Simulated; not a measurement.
Consider the substitution at a C–Si bond: `N=C([SiH3])BO` + NH₃ → `N=C(N)BO` + SiH₄.

Computed with an electronic-structure code on PBE0-D4/def2-TZVP structures; ΔE is electronic, products minus reactants. CBS: MP2 limit from def2 TZ/QZ plus the TZ coupled-cluster correction, frozen cores. This one scheme is used for every species. DFT in def2-TZVPP. B3LYP here is the variant with VWN-RPA as its local correlation; programs differ in this. Each species was taken in one conformer, which may not be the lowest.

`N=C([SiH3])BO`:

```xyz
11

N    -1.652   -0.468   -0.902
C    -0.543   -0.223   -0.305
Si   -0.004    1.534    0.184
B     0.371   -1.467    0.012
O     1.539   -1.209    0.643
H    -2.189    0.389   -1.072
H     0.177    1.650    1.655
H     1.270    1.909   -0.484
H    -1.088    2.456   -0.259
H     0.050   -2.582   -0.290
H     2.069   -1.990    0.820
```

NH₃:

Cartesian coordinates in Å:
```
N 0.202 0.169 -0.100
H 0.560 -0.749 0.136
H -0.221 0.547 0.738
H -0.541 0.033 -0.774
```

`N=C(N)BO`:

Z-matrix (Å, degrees):
```
C
N 1 1.368
B 1 1.577 2 116.5
N 1 1.283 2 126.7 3 179.1
H 2 1.005 1 118.6 3 11.8
H 2 1.006 1 120.3 3 169.1
O 3 1.354 1 116.9 2 -5.5
H 3 1.195 1 121.3 2 175.1
H 4 1.024 1 111.8 2 1.9
H 7 0.960 3 113.8 1 -179.5
```

SiH₄:

```xyz
5

Si    0.000    0.000    0.000
H    -0.225    1.396    0.451
H    -0.562   -0.176   -1.363
H    -0.670   -0.937    0.937
H     1.457   -0.284   -0.025
```

```
             level  ΔE (kJ/mol)  difference from CCSD(T)/CBS
            PBE-D4        -21.6                        -14.6
         r2SCAN-D4        -24.1                        -17.1
           PBE0-D4        -21.1                        -14.1
          B3LYP-D4        -19.3                        -12.3
           ωB97X-V        -19.5                        -12.5
           ωB97M-V        -14.9                         -7.9
            B2PLYP        -18.9                        -11.9
               PBE        -24.0                        -17.0
            r2SCAN        -24.8                        -17.8
              PBE0        -23.4                        -16.4
             B3LYP        -23.3                        -16.3
     HF/def2-TZVPP        -21.9                        -14.9
    MP2/def2-TZVPP        -12.4                         -5.4
SCS-MP2/def2-TZVPP        -11.9                         -4.9
   CCSD/def2-TZVPP        -10.2                         -3.2
CCSD(T)/def2-TZVPP         -9.4                         -2.4
     HF/def2-QZVPP        -21.5                        -14.5
    MP2/def2-QZVPP        -10.9                         -3.9
SCS-MP2/def2-QZVPP        -10.3                         -3.3
      HF/CBS(def2)        -21.4                        -14.4
     MP2/CBS(def2)        -10.0                         -3.0
    CCSD/CBS(def2)         -7.8                         -0.8
       CCSD(T)/CBS         -7.0                            0
```

Largest T1 diagnostic among the species: 0.014.

In def2-TZVPP, CCSD(T) changes the Hartree–Fock value by +12.5 kJ/mol (the triples alone add +0.8 kJ/mol) and MP2 changes it by +9.5 kJ/mol. The D4 term adds +3.9 kJ/mol with B3LYP and +2.3 kJ/mol with PBE0; it sums over pairs of atoms, weighted by their polarisabilities, and B3LYP, whose exchange is more repulsive, gets the larger term.

CCSD(T)/CBS has its own doubt, a few kJ/mol and more with outer-core shells, so smaller differences from it don't rank the levels.

Wall times of runs on species here (4 to 11 atoms): PBE0-D4/def2-TZVPP single point (4 runs), 0.45 to 3.3 s each on 2 to 4 threads; B97M-V/def2-TZVPP single point (3 runs), 1.2 to 6.5 s each on 2 to 4 threads; r2SCAN-D4/def2-TZVPP single point (4 runs), 1.2 to 4.3 s each on 2 to 4 threads; wB97M-V/def2-TZVPP single point (4 runs), 1.9 to 10 s each on 2 to 4 threads; PBE0-D4/def2-TZVP relaxation (4 runs), 2 to 29 s each on 2 to 4 threads, plus one NVIDIA H100 GPU for one of the runs; MP2/def2-QZVPP single point, 23 s on 4 threads. They ran on AMD EPYC 7R13 or virtual AMD Turin (where recorded). Some hosts and some GPUs were shared with other jobs. The program was a development build.
